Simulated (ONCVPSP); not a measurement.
## lead: ONCV pseudisation with PBEsol, scalar-relativistic reference atom.

ONCVPSP 4.0.1 was run on this input:

```
# ATOM AND REFERENCE CONFIGURATION
# atsym  z   nc   nv     iexc    psfile
  Pb 82.00   12    2  -116133      upf
#
#   n    l    f
    1    0    2.00
    2    0    2.00
    2    1    6.00
    3    0    2.00
    3    1    6.00
    3    2   10.00
    4    0    2.00
    4    1    6.00
    4    2   10.00
    4    3   14.00
    5    0    2.00
    5    1    6.00
    5    2   10.00
    6    0    2.00
#
# PSEUDOPOTENTIAL AND OPTIMIZATION
# lmax
    3
#
#   l,   rc,      ep,       ncon, nbas, qcut
    0    1.70    0.00    4    8    3.60
    1    1.75    0.02    4    8    5.40
    2    1.80    0.00    4    9    7.60
    3    1.45    0.15    4    9    7.50
#
# LOCAL POTENTIAL
# lloc, lpopt,  rc(5),   dvloc0
    4    5    1.15    0.00
#
# VANDERBILT-KLEINMAN-BYLANDER PROJECTORs
# l, nproj, debl
    0    2    1.30
    1    2    0.70
    2    2    3.00
    3    2    3.10
#
# MODEL CORE CHARGE
# icmod, fcfact, rcfact
    3    3.50    1.20
#
# LOG DERIVATIVE ANALYSIS
# epsh1, epsh2, depsh
   -3.00    5.00    0.02
#
# OUTPUT GRID
# rlmax, drl
    6.00    0.01
#
# TEST CONFIGURATIONS
# ncnf
    4
# nvcnf
#   n    l    f
    3
    5    2   10.00
    6    0    2.00
    6    1    2.00
#
    3
    5    2   10.00
    6    0    2.00
    6    1    1.00
#
    2
    5    2   10.00
    6    0    1.00
#
    3
    5    2   10.00
    6    0    1.00
    6    1    2.00
#
```

Command:

```bash
oncvpsp.x < Pb.dat > Pb.out
```

Output (shortened: citation, most of the input echo, consistency checks and plot data are left out):

```
ONCVPSP  (Optimized Norm-Conservinng Vanderbilt PSeudopotential)
scalar-relativistic version 4.0.1

#   n    l    f        energy (Ha)
    1    0    2.00    -3.2385436E+03
    2    0    2.00    -5.7976559E+02
    2    1    6.00    -4.9735970E+02
    3    0    2.00    -1.3963753E+02
    3    1    6.00    -1.1601604E+02
    3    2   10.00    -9.1937776E+01
    4    0    2.00    -3.2079793E+01
    4    1    6.00    -2.4339828E+01
    4    2   10.00    -1.5389027E+01
    4    3   14.00    -5.5043635E+00
    5    0    2.00    -5.9169143E+00
    5    1    6.00    -3.7717274E+00
    5    2   10.00    -1.3919042E+00
    6    0    2.00    -1.0114522E+00

Reference configufation results
  iterations    20
  all-electron total energy (Ha)   -2.08755826D+04

Begin loop to  construct optimized pseudo wave functions
and semi-local pseudopoentials for all angular momenta

   Wellstate for l =  0  n =  7
     eigenvalue =   0.2885
     asymptotic potential =   0.7885
     half-point radius =  2.9081

Calculating optimized projector #   1

 for l=   0

    Fraction of norm inside rc  0.249280
    Optimizing pswf for qcut=   3.60 a_B^-1,  ecut=   6.47 Ha
    Residual kinetic energy error=  2.30D-03 Ha
 ERROR pspot:  first pseudo wave function has node,          program will stop
 ERROR pspot: try changing psp parameters for this l
```

The run stopped because the optimised pseudo-wave of the first projector has a node, so the radial equation cannot be inverted for a potential.

The run took about 0.35 s on one core of a shared server CPU.
